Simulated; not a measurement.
The mendelevium ion Md2+ inside a hard spherical wall (all orbitals vanish at R), configuration held at [Rn] 5f13 and not refilled when levels cross. All-electron calculation, scalar-relativistic Kohn-Sham, PBE, spin-unpolarised, spherical densities, finite nucleus; Fermi nuclear charge, rms radius 5.89 fm (estimated from 0.836 A^(1/3) + 0.57 fm). Program: a radial shooting solver on a logarithmic mesh with Libxc functionals. Eigenvalues in eV, with the zero of energy where the potential of the charges vanishes at infinity; a dash marks a level that is unbound or too diffuse for the functional's potential to be trusted. A positive occupied level is held by the wall or, in an anion where self-interaction has pushed it up, behind a barrier. The pressure on the wall is -dE/dV.

| R (bohr) | E (hartree) | kinetic (hartree) | e(5d) | e(6s) | e(6p) | e(5f) | e(7s, empty) | e(6d, empty) | pressure (GPa) |
|---|---|---|---|---|---|---|---|---|---|
| free | -35607.6931 | 43749.029 | -156.46 | -76.712 | -40.211 | -20.337 | -15.917 | -12.964 | 0 |
| 20 | -35607.6931 | 43749.029 | -156.46 | -76.712 | -40.211 | -20.337 | -15.917 | -12.964 | < 0.0001 |
| 10 | -35607.6931 | 43749.029 | -156.46 | -76.712 | -40.211 | -20.337 | -15.916 | -12.964 | < 0.0001 |
| 8 | -35607.6931 | 43749.029 | -156.45 | -76.711 | -40.210 | -20.337 | -15.899 | -12.952 | 0.000427 |
| 6 | -35607.6926 | 43749.034 | -156.43 | -76.688 | -40.191 | -20.311 | -15.522 | -12.751 | 0.0662 |
| 4 | -35607.6417 | 43749.471 | -155.27 | -75.741 | -39.310 | -19.241 | -9.286 | -9.752 | 18.6 |
| 3.5 | -35607.5127 | 43750.427 | -153.49 | -74.315 | -37.854 | -17.594 | -2.292 | -6.409 | 87.3 |
| 3 | -35607.0404 | 43753.487 | -149.11 | -70.851 | -33.960 | -13.527 | 13.222 | 1.039 | 442 |
| 2.5 | -35605.2193 | 43763.638 | -138.41 | -62.120 | -23.072 | -3.425 | 50.369 | 19.132 | 2520 |
| 2 | -35597.5032 | 43800.330 | -112.27 | -36.872 | 10.650 | 22.700 | 148.81 | 69.181 | 17600 |
| 1.5 | -35557.8174 | 43963.584 | -42.045 | 60.834 | 140.18 | 100.96 | 456.18 | 238.30 | 179000 |

Run times: 11 timed runs behind this needed 0.16 to 0.21 s of wall time each (median 0.18 s), on one thread (processor not recorded).
